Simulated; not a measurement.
All-electron atom: the chlorine ion Cl3+ in [Ne] 3s2 4s2 (not the ground configuration). Method: Dirac Kohn-Sham, LDA (Slater exchange, Perdew-Wang correlation), spin-unpolarised, spherical densities, finite nucleus; Fermi nuclear charge, rms radius 3.3654 fm; computed with a radial shooting solver on a logarithmic mesh with Libxc functionals.

Unscreened Slater integrals over Kohn-Sham orbitals (hartree). Large and small components are both included. Empty in this configuration: 3p1/2.

F0(4s1/2,4s1/2): 0.29774
F0(4s1/2,3s1/2): 0.37214
G0(4s1/2,3s1/2): 0.026339
F0(4s1/2,2p3/2): 0.41844
G1(4s1/2,2p3/2): 0.016958
F0(4s1/2,2p1/2): 0.41858
G1(4s1/2,2p1/2): 0.016973
F0(4s1/2,3p1/2): 0.36858
G1(4s1/2,3p1/2): 0.036493
F0(3s1/2,3s1/2): 0.67467
F0(3s1/2,2p3/2): 0.89178
G1(3s1/2,2p3/2): 0.077039
F0(3s1/2,2p1/2): 0.89238
G1(3s1/2,2p1/2): 0.077036
F0(3s1/2,3p1/2): 0.65421
G1(3s1/2,3p1/2): 0.43755
F0(2p3/2,2p3/2): 2.2623
F2(2p3/2,2p3/2): 1.0503
F0(2p3/2,2p1/2): 2.2688
G2(2p3/2,2p1/2): 1.0508
F0(2p3/2,3p1/2): 0.85815
G2(2p3/2,3p1/2): 0.072649
F0(2p1/2,2p1/2): 2.2755
F0(2p1/2,3p1/2): 0.85881
G0(2p1/2,3p1/2): 0.071827
F0(3p1/2,3p1/2): 0.63586

Run time: the run behind this took 0.09 s of wall time on one thread (processor not recorded).
